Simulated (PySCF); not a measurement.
This PySCF input asks for the NMR shieldings of SMILES C1[SiH](C2=CC=CC=N2)C[SiH2]1, C$_{7}$H$_{11}$NSi$_{2}$; the geometry comes from PBE0-D3(BJ)/def2-SVP.

```python
import basis_set_exchange as bse
import numpy as np
from pyscf import gto, dft
from pyscf.prop import nmr

atoms = """
C    -3.349006    0.228120   -0.400492
C    -2.546270    1.337346   -0.156834
C    -1.236548    1.131227    0.273463
C    -0.771553   -0.177989    0.444076
Si    0.978039   -0.641042    0.988878
C     2.166371    0.844667    0.907028
Si    2.690106    0.199445   -0.807963
C     1.892970   -1.488997   -0.443517
N    -1.554848   -1.243987    0.204989
C    -2.801646   -1.041784   -0.203122
H    -4.381613    0.337245   -0.739261
H    -2.933631    2.349421   -0.300430
H    -0.577055    1.979226    0.472639
H     0.917719   -1.382163    2.286371
H     2.991035    0.736689    1.631740
H     1.767117    1.864976    0.998355
H     4.162934    0.187607   -1.075759
H     2.005773    0.931651   -1.918298
H     1.272479   -1.973408   -1.210117
H     2.642287   -2.214637   -0.085502
H    -3.407538   -1.937117   -0.386688
"""
names = dict.fromkeys(["C", "Si", "N", "H"], "pcSseg-1")
basis = {el: gto.basis.parse(bse.get_basis(n, elements=[el], fmt="nwchem")) for el, n in names.items()}
mol = gto.M(atom=atoms, basis=basis, charge=0, verbose=0)
mf = dft.RKS(mol, xc="HYB_GGA_XC_MPW1PW")
mf.grids.level = 2
mf.grids.alignment = dft.numint.BLKSIZE   # the property module wants whole blocks of grid points
mf.conv_tol = 1e-9
mf.kernel()

calc = nmr.RKS(mf)   # GIAO
C = mf.mo_coeff
Co = C[:, mf.mo_occ > 0]
resp = mf.gen_response(singlet=True, hermi=2)
def vind(x):   # induced exchange potential for any number of trial vectors
    d = np.einsum("pi,xij,qj->xpq", C, 2 * x.reshape(-1, C.shape[1], Co.shape[1]), Co, optimize=True)
    return np.einsum("xpq,pi,qj->xij", resp(d - d.transpose(0, 2, 1)), C, Co, optimize=True).ravel()
mo1, _ = nmr.rhf.solve_mo1(calc, with_cphf=vind)
sigma = calc.kernel(mo1)
for i, s in enumerate(sigma):   # ppm
    w = np.linalg.eigvalsh((s + s.T) / 2)
    print("%2d %-2s iso %8.1f  s11 %8.1f  s22 %8.1f  s33 %8.1f" % (i, mol.atom_pure_symbol(i), w.mean(), *w))
```

**Question.** What are the results?

**Answer.** 
```
 0 C  iso     55.9  s11    -57.0  s22     50.3  s33    174.4
 1 C  iso     44.0  s11    -72.6  s22     26.1  s33    178.6
 2 C  iso     48.6  s11    -75.4  s22     45.6  s33    175.6
 3 C  iso     12.6  s11    -88.2  s22    -28.6  s33    154.5
 4 Si iso    367.8  s11    333.9  s22    366.6  s33    402.8
 5 C  iso    189.4  s11    177.8  s22    190.4  s33    199.9
 6 Si iso    382.2  s11    347.5  s22    372.2  s33    426.8
 7 C  iso    186.6  s11    172.3  s22    188.7  s33    198.9
 8 N  iso   -119.6  s11   -462.5  s22   -200.6  s33    304.4
 9 C  iso     27.3  s11    -87.7  s22     25.5  s33    144.2
10 H  iso     24.2  s11     21.3  s22     23.9  s33     27.2
11 H  iso     23.6  s11     20.3  s22     23.6  s33     27.0
12 H  iso     23.6  s11     19.8  s22     20.8  s33     30.1
13 H  iso     25.7  s11     22.5  s22     23.6  s33     31.1
14 H  iso     30.6  s11     26.6  s22     27.8  s33     37.5
15 H  iso     30.8  s11     25.4  s22     28.3  s33     38.7
16 H  iso     26.4  s11     22.5  s22     24.2  s33     32.3
17 H  iso     26.7  s11     23.9  s22     25.1  s33     31.0
18 H  iso     30.8  s11     25.5  s22     28.4  s33     38.4
19 H  iso     30.6  s11     26.3  s22     27.9  s33     37.5
20 H  iso     22.4  s11     18.5  s22     22.3  s33     26.3
```

These numbers come from an equivalent density-fitted implementation of the same equations, which agrees with the script to about 0.01 ppm for H and up to a few tenths of a ppm for heavy atoms, so last digits may differ.

Size and cost of the density-fitted run: 239 basis functions, 54 s wall time on 1 thread of an Arm Neoverse V2, shared host; peak memory 1.3 GiB.
